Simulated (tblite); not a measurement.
Species: C6H9FO.
Atom-mapped SMILES: `[OH:1][C@@H:2]1[CH2:3][C@@H:4]2[CH2:5][C@H:6]1[C@@H:7]2[F:8]` (hydrogens: H9 on O1; H10 on C2; H11, H12 on C3; H13 on C4; H14, H15 on C5; H16 on C6; H17 on C7)

Cartesian coordinates in Å at the GFN2-xTB level; atoms count from 1:
```
atom  x, y, z in Å
O1     2.192    0.320    0.481
C2     1.131   -0.040   -0.367
C3     0.220    1.183   -0.618
C4    -1.088    0.647   -0.034
C5    -0.603   -0.018    1.266
C6     0.099   -0.979    0.290
C7    -1.121   -0.774   -0.611
F8    -0.945   -0.923   -1.964
H9     2.719   -0.461    0.676
H10    1.515   -0.467   -1.303
H11    0.597    2.047   -0.074
H12    0.134    1.425   -1.675
H13   -1.956    1.298   -0.068
H14   -1.394   -0.486    1.844
H15    0.049    0.574    1.901
H16    0.440   -1.968    0.584
H17   -1.996   -1.366   -0.339
```

Computed with GFN2-xTB (tblite): harmonic, unscaled wavenumbers at the GFN2-xTB geometry, gas phase. The method is semi-empirical: single wavenumbers can be off by several per cent or more. One conformer, not necessarily the lowest.

Harmonic wavenumbers (cm⁻¹): 151.4, 224.4, 289.0, 313.5, 365.4, 448.5, 515.0, 588.0, 683.4, 802.2, 893.6, 902.4, 909.7, 941.7, 965.7, 1002.8, 1020.6, 1029.6, 1053.7, 1061.5, 1070.0, 1123.2, 1147.6, 1156.7, 1164.5, 1203.9, 1219.6, 1223.6, 1239.8, 1253.5, 1284.8, 1297.4, 1323.3, 1348.6, 1463.4, 1480.5, 2887.4, 2968.8, 3011.6, 3022.3, 3024.5, 3028.8, 3031.3, 3035.9, 3558.0.

A = 3411, B = 1944, C = 1745 MHz; mass 116.064 u (most abundant isotopes); point group C1, symmetry number 1.

Q: What is the zero-point energy?

A: Half the sum of the wavenumbers: 30866 cm⁻¹ = 88.25 kcal/mol.

Q: Give the ideal-gas entropy at 350 K and 1 bar in the rigid-rotor, harmonic-oscillator model (classical rotation).

A: Translation 40.98, rotation 28.20, vibration 16.32: S = 85.5 cal/(mol K).

Q: And Cp and H(350 K) − H(0)?

A: Cp = 34.12 cal/(mol K), of which vibrations give 26.17 (their classical limit is 45 R = 89.4); H(350 K) − H(0) = 6.41 kcal/mol without the zero-point energy, 3.63 from vibrations.

Q: How do the functions run with temperature in this model?

A: 
```csv
T (K),S (cal/(mol K)),Cp (cal/(mol K)),H − H(0) (kcal/mol),G − H(0) (kcal/mol),ln q(vib)
150,66.2,15.3,1.58,-8.34,0.56
250,75.9,23.8,3.52,-15.45,1.63
298.15,80.5,28.7,4.78,-19.21,2.26
400,90.4,39.2,8.24,-27.91,3.77
600,109.5,55.1,17.78,-47.93,7.23
900,134.9,69.5,36.68,-84.69,12.76
```

q(vib) and H(0) count from the zero-point level.

Q: Which modes carry the vibrational entropy at 350 K?

A: 151.4 cm⁻¹: 2.96; 224.4 cm⁻¹: 2.22; 289.0 cm⁻¹: 1.76; 313.5 cm⁻¹: 1.62; 365.4 cm⁻¹: 1.36; 448.5 cm⁻¹: 1.03 cal/(mol K); the other 39 give 5.38 together.

Q: What must be added to the electronic energy to get the Gibbs energy at 350 K and 1 bar?

A: ZPE + [H(350 K) − H(0)] − T·S = 88.25 + 6.41 − 29.93 = 64.73 kcal/mol.

Hindered rotation and anharmonicity are outside this model. Other conformers, if any are populated, would add a mixing term that is left out. The structure is chiral; the term R ln 2 for an equal mix with its mirror image is left out.

Run time: the GFN2-xTB harmonic vibrations run behind this (17 atoms in its input) took 0.74 s on one thread of Arm Neoverse N1. The host was shared with other jobs.
